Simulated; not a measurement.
A set of 12 reactions (substitution), with CCSD(T)/CBS values in kJ/mol:

```tsv
reaction	ΔE
`CCCCCCCCCCC` + CH₃OH → `CCCOC` + `CCCCCCCC`	26.4
`FC[SiH]([SiH3])Cl` + `CCN` → `CCNCF` + `[SiH3][SiH2]Cl`	4.0
`NC#CCO` + `PS` → `OCSP` + `C#CN`	13.0
`CCCCCCCCCCC` + `Cl[SiH2][NH][GeH3]` → `CC[N]([GeH3])[SiH2]Cl` + `CCCCCCCCC`	37.6
`[SiH3]C[SeH]` + NH₃ → `NC[SeH]` + SiH₄	79.7
`CC1(O)C=N1` + H–F → `CC1(F)C=N1` + H₂O	-1.5
`C=CC(C=C)=CC` + H₂S → `C=CS` + `C=C/C=C/C`	16.0
`CC(F)[SiH3]` + H₂Se → `FC([SiH3])[SeH]` + CH₄	-2.7
`N=C([SiH3])[SeH]` + H–F → `N=C(F)[SiH3]` + H₂Se	19.3
`CCCCCCCCCCC` + `SS` → `CCSS` + `CCCCCCCCC`	-1.6
`C[S][Al]([F])[F]` + `CC(C)(C)O` → `COC(C)(C)C` + `[F][Al]([F])[SH]`	30.9
`CC(F)[SiH3]` + H–F → `CC(F)F` + SiH₄	15.1
```

Program: an electronic-structure code. Geometries: PBE0-D4/def2-TZVP. ΔE: electronic, gas phase. CBS: MP2 limit from def2 TZ/QZ plus the TZ coupled-cluster correction, frozen cores. This one scheme is used for every species. Functionals use def2-TZVPP. For Ge, Se outer-core shells are correlated without core-valence functions, which leaves a few kJ/mol of doubt a bond. Scalar relativity is left out up to krypton. One conformer a species, not always the lowest.

(1) Give the mean, mean absolute and largest difference (level minus CCSD(T)/CBS, kJ/mol) for: PBE-D4, PBE0-D4, ωB97X-V, ωB97M-V, PBE, r2SCAN, PBE0, MP2/def2-TZVPP, CCSD/def2-TZVPP, CCSD(T)/def2-TZVPP, SCS-MP2/def2-QZVPP, HF/CBS(def2), MP2/CBS(def2), CCSD/CBS(def2). (Best estimate.)

The largest T1 diagnostic in the set is 0.014, for `N=C(F)[SiH3]` (customary mark 0.02).

CCSD(T)/CBS is a level of theory with its own doubt, and the functionals carry their triple-zeta basis error, so these figures describe this set and don't rank the functionals.

## Answers

(1) Computed: 
```json
{"level": "PBE-D4", "mean": "-4.9", "mean absolute": "5.4", "largest": "-8.4"}
{"level": "PBE0-D4", "mean": "-3.0", "mean absolute": "4.1", "largest": "-9.3"}
{"level": "ωB97X-V", "mean": "-5.5", "mean absolute": "7.1", "largest": "-22.6"}
{"level": "ωB97M-V", "mean": "-3.9", "mean absolute": "4.9", "largest": "-19.2"}
{"level": "PBE", "mean": "-6.3", "mean absolute": "7.9", "largest": "-15.6"}
{"level": "r2SCAN", "mean": "-6.1", "mean absolute": "7.0", "largest": "-17.5"}
{"level": "PBE0", "mean": "-4.2", "mean absolute": "7.2", "largest": "-15.6"}
{"level": "MP2/def2-TZVPP", "mean": "1.0", "mean absolute": "2.9", "largest": "8.2"}
{"level": "CCSD/def2-TZVPP", "mean": "-1.8", "mean absolute": "4.9", "largest": "-11.0"}
{"level": "CCSD(T)/def2-TZVPP", "mean": "-1.7", "mean absolute": "3.3", "largest": "-8.8"}
{"level": "SCS-MP2/def2-QZVPP", "mean": "-0.4", "mean absolute": "1.4", "largest": "-3.1"}
{"level": "HF/CBS(def2)", "mean": "-8.0", "mean absolute": "16.3", "largest": "-37.2"}
{"level": "MP2/CBS(def2)", "mean": "2.8", "mean absolute": "4.6", "largest": "13.2"}
{"level": "CCSD/CBS(def2)", "mean": "-0.1", "mean absolute": "2.2", "largest": "-4.7"}
```

Wall-clock times of runs on species here (2 to 35 atoms): PBE-D4/def2-TZVPP single point (40 runs), 0.2 to 25 s each on 2 to 11 threads, plus one NVIDIA H100 GPU for 6 of the runs; B97M-V/def2-TZVPP single point (36 runs), 0.45 to 26 s each on 2 to 11 threads, plus one NVIDIA H100 GPU for 5 of the runs; wB97M-V/def2-TZVPP single point (40 runs), 0.55 to 32 s each on 2 to 11 threads, plus one NVIDIA H100 GPU for 6 of the runs; CCSD(T)/def2-QZVPP single point (12 runs), 0.75 s to 5.6 min each on 2 to 4 threads; MP2/def2-QZVPP single point (28 runs), 3.7 to 50 s each on 2 to 11 threads, plus one NVIDIA H100 GPU for 6 of the runs; PBE0-D4/def2-TZVP vibrational analysis (31 runs), 0.8 s to 4.5 min each on 2 to 4 threads, plus one NVIDIA H100 GPU for one of the runs. They ran on various AMD EPYC, Arm Neoverse and Intel Xeon processors (where recorded). Some hosts and some GPUs were shared, so the times are rough. The program was a development build.
